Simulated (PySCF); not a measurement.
**Finite-field polarisability of F⁺ (fluorine, charge +1)**

[He] 2s2 2p4, high-spin 3P determinant. All numbers are calculated (PySCF 2.14, no relativity, point nucleus, in aug-cc-pVQZ (6s5p4d3f2g, 80 functions)). Frozen: 1s2. Energy changes in a uniform field (μhartree):

```
axis  F (au)        HF       MP2      CCSD   CCSD(T)
   x   0.011  -108.815  -110.981  -110.880  -111.224
   x   0.022  -435.313  -443.995  -443.590  -444.968
   y   0.011   -95.372   -99.753  -100.230  -100.735
   y   0.022  -381.639  -399.192  -401.105  -403.133
```

By symmetry the remaining axis equals x.

Problem. Derive α along x at CCSD(T) from the two fields.

Solution. With ΔE = −αF²/2 − γF⁴/24, α = −(16 ΔE(F) − ΔE(2F))/(6F²) = 1.838 bohr³.

Problem. And the mean polarisability at each level?

Solution. The components xx, yy, zz at CCSD(T) are 1.838, 1.665, 1.838, the third axis being equal by symmetry to one of the two computed. Means: HF 1.724, MP2 1.772, CCSD 1.774, CCSD(T) 1.780 bohr³.
